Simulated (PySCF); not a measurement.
Stepwise substitution at one centre (In N(CH3)2-I). Isolated molecules, 0 K electronic values unless said otherwise. One relaxed conformer stands for each flexible species; it need not be the lowest. Strings in code marks are SMILES.

The four lowest singlet excitations (Tamm–Dancoff). Method: PySCF with ωB97X-D3(BJ)/def2-TZVP // PBE0-D3(BJ)/def2-SVP. Excitations are Tamm–Dancoff values on a coarser integration grid. The basis has no diffuse functions, so Rydberg states are missing or too high.

| state | energy (eV) | wavelength (nm) | oscillator strength |
|---|---|---|---|
| S1 | 4.01 | 309 | 0.000 |
| S2 | 4.59 | 270 | 0.010 |
| S3 | 5.07 | 244 | 0.096 |
| S4 | 5.35 | 232 | 0.082 |

### Question
Name which member gives these states.
A) `C[N](C)[In]([N](C)C)[N](C)C`
B) `[I][In]([I])[I]`
C) `C[N](C)[In]([I])[N](C)C` (C–N–In–I torsion -178°, I–In–N–C torsion 2°)
D) `C[N](C)[In]([I])[I]` (C–N–In–I torsion 180°)

### Answer
C, `C[N](C)[In]([I])[N](C)C` (C–N–In–I torsion -178°, I–In–N–C torsion 2°)
